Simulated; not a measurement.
All-electron atom: Pb+ in [Hg] 6p0.5 7p0.5 (fractional occupations, a model configuration).

Method: scalar-relativistic Kohn-Sham, SCAN, spin-polarised, spherical densities, finite nucleus; open shells are filled with parallel spins first (spin-orbit coupling, left out, can overturn this in heavy ions); meta-GGA in the generalised Kohn-Sham scheme; Fermi nuclear charge, rms radius 5.5012 fm; computed with a radial shooting solver on a logarithmic mesh with Libxc functionals.

Energy parts (Ry):
part                        energy
total                  -41757.7487
kinetic                 47166.8184
electron-nucleus      -104170.9977
Hartree                 16021.6481
exchange-correlation     -775.2175

Orbitals (lengths in bohr, moments of r in powers of bohr; <r^-3> diverges for s and p1/2):
orbital	occ.	eigenvalue (Ry)	<r^-3>	<r^4>
1s up	1	-6481.771	-	3.540e-07
1s down	1	-6481.770	-	3.540e-07
2s up	1	-1162.204	-	0.00005101
2s down	1	-1162.204	-	0.00005101
2p up	3	-997.0045	29570	0.00004238
2p down	3	-997.0041	29570	0.00004238
3s up	1	-280.5502	-	0.001826
3s down	1	-280.5498	-	0.001826
3p up	3	-232.9212	6866	0.002042
3p down	3	-232.9208	6866	0.002042
3d up	5	-184.1600	831.5	0.001574
3d down	5	-184.1595	831.5	0.001574
4s up	1	-64.59370	-	0.03982
4s down	1	-64.59336	-	0.03982
4p up	3	-48.91473	1685	0.05348
4p down	3	-48.91444	1685	0.05348
4d up	5	-30.67461	181.1	0.07223
4d down	5	-30.67409	181.1	0.07223
4f up	7	-10.61826	36.67	0.1194
4f down	7	-10.61728	36.68	0.1194
5s up	1	-11.53370	-	0.9659
5s down	1	-11.53511	-	0.9673
5p up	3	-7.20275	310.0	1.726
5p down	3	-7.20582	309.7	1.724
5d up	5	-2.33340	21.34	6.676
5d down	5	-2.32869	21.48	6.517
6s up	1	-1.61311	-	46.08
6s down	1	-1.58027	-	44.29
6p up	0.5	-0.87207	28.98	138.3
7p up	0.5	-0.28255	3.719	5452

The highest occupied level is 7p up at -3.844 eV. The electron density at the nucleus is 2.954e+06 e/bohr^3 (large components only). Summed over all electrons, <r^2> = 82.47 bohr^2, which gives a Langevin (diamagnetic) susceptibility term of -65.3 x 10^-6 cm^3/mol.

Run on one thread of a shared host, so times are rough (Arm Neoverse N1): 0.37 s of CPU time, 0.37 s wall, 12 iterations on 2398 mesh points.

Empty levels of this run are not shown, since the potential may be unsettled where no density lies.
